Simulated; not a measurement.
`[GeH3][CH]1C=N1` + CH₃SH → `C[S][GeH3]` + `C1=NC1` at 700 K and 1 bar (ligand exchange at a Ge–C bond).

Program: an electronic-structure code. Geometries: PBE0-D4/def2-TZVP. ΔE: electronic, gas phase. CBS: MP2 limit from def2 TZ/QZ plus the TZ coupled-cluster correction, frozen cores. This one scheme is used for every species. For Ge outer-core shells are correlated without core-valence functions, which leaves a few kJ/mol of doubt a bond. Scalar relativity is left out up to krypton.

```json
{"species": "`[GeH3][CH]1C=N1`", "CCSD(T)/CBS energy (Eh)": "-2209.82376", "H − E (kJ/mol)": "218.5", "S (J/(mol·K))": "416.9"}
{"species": "CH₃SH", "CCSD(T)/CBS energy (Eh)": "-438.22835", "H − E (kJ/mol)": "160.2", "S (J/(mol·K))": "309.0"}
{"species": "`C[S][GeH3]`", "CCSD(T)/CBS energy (Eh)": "-2515.55711", "H − E (kJ/mol)": "228.1", "S (J/(mol·K))": "421.0"}
{"species": "`C1=NC1`", "CCSD(T)/CBS energy (Eh)": "-132.51911", "H − E (kJ/mol)": "156.2", "S (J/(mol·K))": "299.5"}
```

H − E and S are ideal-gas, rigid-rotor, harmonic terms from PBE0-D4/def2-TZVP, for one conformer and one mirror image of each species. 1 Eh = 2625.50 kJ/mol, R = 8.31446 J/(mol·K).

Question: By hand: ΔE, ΔH, ΔS and ΔG.

Answer: ΔE = (-2515.55711) + (-132.51911) − (-2209.82376) − (-438.22835) = -0.02411 Eh = -63.3 kJ/mol. Δ(H − E) = 228.1 + 156.2 − 218.5 − 160.2 = 5.6, so ΔH = -57.7 kJ/mol. ΔS = 421.0 + 299.5 − 416.9 − 309.0 = -5.4 J/(mol·K). ΔG = -57.7 − 700 × (-5.4)/1000 = -53.9 kJ/mol.

Question: By hand: the equilibrium constant, and the temperature at which ΔG would vanish if ΔH and ΔS stayed fixed.

Answer: log₁₀ K = −ΔG/(RT ln 10) = 4.0. ΔG = 0 at ΔH/ΔS = 10685 K, far beyond where these terms or the molecules hold.

The number of gas molecules stays the same, so ΔS is small and ΔH decides. A doubt of 5 kJ/mol in ΔE shifts log₁₀ K by 0.4 here. Other conformers and mirror images would add mixing entropy, several J/(mol·K) or more a flexible species. These are equilibria of isolated gas molecules and say nothing of rates. Largest T1 diagnostic: 0.012 (customary marks: 0.02 for closed shells, 0.045 for open ones).

Wall-clock times of runs on species here (6 to 9 atoms): PBE0-D4/def2-TZVP relaxation (4 runs), 2.7 to 54 s each; PBE0-D4/def2-TZVP vibrational analysis (4 runs), 7.5 s to 3 min each. They ran on 2 to 4 threads of Arm Neoverse V1 or Intel Xeon 6975P-C (where recorded). Some hosts were shared, and the program was a development build.
